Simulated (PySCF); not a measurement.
In(H)2(Cl)(OH2) (ClH₄InO), SMILES O.[Cl][InH2] (of its parts, which are bonded in the computed structure), neutral, multiplicity 1.

Geometry optimised at PBE-D3(BJ)/def2-SVP. The def2 effective core potentials stand for the cores of In; spin–orbit coupling is left out.

These are ωB97X/def2-TZVPD run with PySCF values and carry that method's errors.

The total energy is -728.08315 hartree and the highest occupied level is -10.46 eV. The lowest empty level comes out as 0.61 eV and the orbital gap comes out as 11.07 eV. The dipole moment comes out as 3.22 D and the quadrupole, principal values (traceless, Buckingham form, about the centre of nuclear charge) comes out as -8.17, -3.77, 11.94 D·Å. The mean static polarisability comes out as 62.4 bohr³ (9.24 Å³) and the polarisability, principal values comes out as 56.5, 61.4, 69.3 bohr³.
